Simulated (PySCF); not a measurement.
## Ionising NaAt

r²SCAN; PySCF, scalar-relativistic core potentials, basis sets Na aug-cc-pVDZ, At aug-cc-pVDZ-PP with ECP60. Neutral (UKS): singlet (closed shell), Re = 2.824 Å, ωe = 229 cm⁻¹, De = 3.07 eV, HOMO -4.88 eV, LUMO -1.76 eV.

NaAt⁺ (UKS): doublet (π ↑), Re = 3.225 Å, ωe = 125 cm⁻¹. The energies at the minima are -424.93792 hartree for NaAt and -424.65418 for NaAt⁺.

Work out the adiabatic ionisation energy, without and with harmonic zero-point energies (1 hartree = 27.2114 eV, 1 eV = 8065.5 cm⁻¹), and the change of the bond length.

At r²SCAN: 0.28374 hartree = 7.721 eV between the minima; the zero-point term (125.0 − 229.0)/2 cm⁻¹ = -0.006 eV makes it 7.715 eV. Re changes by +40.1 pm against the neutral. Minus the HOMO energy is 4.88 eV, -2.84 eV from the value between the minima; self-interaction puts the Kohn–Sham level too high, less so with exact exchange. The electron leaves a π orbital, and the ion is left as a loose complex of an ion and an atom.

NaAt⁻ (UKS): doublet (σ ↑), Re = 3.046 Å, ωe = 155 cm⁻¹. The energies at the minima are -424.93792 hartree for NaAt and -424.97254 for NaAt⁻.

Work out the adiabatic electron affinity, without and with harmonic zero-point energies (1 hartree = 27.2114 eV, 1 eV = 8065.5 cm⁻¹), and the change of the bond length.

At r²SCAN: 0.03462 hartree = 0.942 eV between the minima; the zero-point term (229.0 − 155.0)/2 cm⁻¹ = +0.005 eV makes it 0.947 eV. Re changes by +22.2 pm against the neutral. The electron enters a σ orbital; in so polar a molecule the change of length follows mostly from the change of the ionic charges.

These are scalar-relativistic numbers at best; spin–orbit coupling would shift them, the dissociation energy most. The highest Kohn–Sham level is positive in this anion. Much of that is self-interaction error, but it also means that the finite basis helps to hold the extra electron. States were picked by a PBE0 search and need not be the measured ground states.
